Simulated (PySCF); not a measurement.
Isomers of C5H5F3.

All values: CAM-B3LYP/def2-SVPD (PySCF) at GFN2-xTB geometries, gas phase, one conformer each. Core orbitals are frozen in the response; Δα² is half the sum of the squared differences of the principal polarisabilities.

Problem. Rank by HOMO energy, highest first.
A. `C=C1C[C@H]1C(F)(F)F`
B. `[F:1][C:2]([F:3])=[C:4]([F:5])[CH:6]1[CH2:7][CH2:8]1` with C2–C4–C6–C7 146°
C. `[CH2:1]=[C:2]1[C@@H:3]([F:4])[C@@H:5]([F:6])[C@H:7]1[F:8]` with C1–C2–C3–F4 38°, C2–C3–C5–F6 -100°, C3–C5–C7–F8 -133°, C1–C2–C7–C5 -157°
D. `CC#CCC(F)(F)F`

Solution. B (-8.37 eV), D (-9.14 eV), A (-9.52 eV), C (-9.74 eV).

Problem. Rank by polarisability anisotropy Δα, lowest first.
A. `C=C1C[C@H]1C(F)(F)F`
B. `[F:1][C:2]([F:3])=[C:4]([F:5])[CH:6]1[CH2:7][CH2:8]1` with C2–C4–C6–C7 146°
C. `CC#CCC(F)(F)F`
D. `[CH2:1]=[C:2]1[C@@H:3]([F:4])[C@@H:5]([F:6])[C@H:7]1[F:8]` with C1–C2–C3–F4 38°, C2–C3–C5–F6 -100°, C3–C5–C7–F8 -133°, C1–C2–C7–C5 -157°

Solution. D (3.09 Å³), A (3.47 Å³), B (4.41 Å³), C (5.18 Å³).

Problem. Rank by dipole moment, lowest first.
A. `[CH2:1]=[C:2]1[C@@H:3]([F:4])[C@@H:5]([F:6])[C@H:7]1[F:8]` with C1–C2–C3–F4 38°, C2–C3–C5–F6 -100°, C3–C5–C7–F8 -133°, C1–C2–C7–C5 -157°
B. `C=C1C[C@H]1C(F)(F)F`
C. `[F:1][C:2]([F:3])=[C:4]([F:5])[CH:6]1[CH2:7][CH2:8]1` with C2–C4–C6–C7 146°

Solution. C (2.37 D), B (2.71 D), A (3.65 D).

All values together:

| SMILES | μ (D) | HOMO (eV) | LUMO (eV) | α (Å³) | Δα (Å³) |
| --- | --- | --- | --- | --- | --- |
| C=C1[C@@H](F)[C@@H](F)[C@H]1F | 3.65 | -9.74 | -0.23 | 8.84 | 3.09 |
| FC(F)=C(F)C1CC1 | 2.37 | -8.37 | 1.14 | 9.06 | 4.41 |
| CC#CCC(F)(F)F | 2.71 | -9.14 | 1.12 | 9.16 | 5.18 |
| C=C1C[C@H]1C(F)(F)F | 2.71 | -9.52 | 0.61 | 9.02 | 3.47 |

Conformers: `[CH2:1]=[C:2]1[C@@H:3]([F:4])[C@@H:5]([F:6])[C@H:7]1[F:8]` with C1–C2–C3–F4 38°, C2–C3–C5–F6 -100°, C3–C5–C7–F8 -133°, C1–C2–C7–C5 -157°; `[F:1][C:2]([F:3])=[C:4]([F:5])[CH:6]1[CH2:7][CH2:8]1` with C2–C4–C6–C7 146°.

Run times: 4 timed runs behind this (TDDFT CAM-B3LYP/def2-SVPD; inputs of 13 atoms) needed 32 s to 1.7 min of wall time each, on one thread of Arm Neoverse N1 or Intel Xeon at 2.5 GHz (where recorded). Some hosts were shared with other jobs, which can slow a run.
